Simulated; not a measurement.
Values are calculated unless marked as measured or tabulated.
All-electron atom: At2+ in [Hg] 6p3.

Code: a radial shooting solver on a logarithmic mesh with Libxc functionals. Model: scalar-relativistic Kohn-Sham, LDA (Slater exchange, Perdew-Wang correlation), spin-unpolarised, spherical densities, point nucleus.

Energy parts (eV):
| part | energy |
|---|---|
| total | -621912.63 |
| kinetic | 710812.16 |
| electron-nucleus | -1557490.92 |
| Hartree | 235613.00 |
| exchange-correlation | -10846.87 |

Orbitals (lengths in bohr, moments of r in powers of bohr; r(90%) holds 90 % of the orbital's charge):
| orbital | occ. | eigenvalue (eV) | <r^4> | r(90%) |
|---|---|---|---|---|
| 1s | 2 | -95890.41 | 2.952e-07 | 0.0281 |
| 2s | 2 | -17400.99 | 0.00004197 | 0.100 |
| 2p | 6 | -14803.30 | 0.00003572 | 0.0961 |
| 3s | 2 | -4259.887 | 0.001497 | 0.244 |
| 3p | 6 | -3523.271 | 0.001701 | 0.252 |
| 3d | 10 | -2806.486 | 0.001305 | 0.237 |
| 4s | 2 | -1017.262 | 0.03191 | 0.520 |
| 4p | 6 | -776.0526 | 0.04324 | 0.562 |
| 4d | 10 | -507.8176 | 0.05670 | 0.604 |
| 4f | 14 | -214.1461 | 0.08087 | 0.657 |
| 5s | 2 | -205.9513 | 0.6864 | 1.12 |
| 5p | 6 | -136.0966 | 1.184 | 1.28 |
| 5d | 10 | -58.8022 | 3.297 | 1.66 |
| 6s | 2 | -37.5996 | 22.88 | 2.70 |
| 6p | 3 | -23.3595 | 57.31 | 3.40 |

The highest occupied level is 6p at -23.359 eV. Summed over all electrons, <r^2> = 54.35 bohr^2, which gives a Langevin (diamagnetic) susceptibility term of -43 x 10^-6 cm^3/mol.

Cost: the calculation behind this took 0.23 s on one thread (processor not recorded).
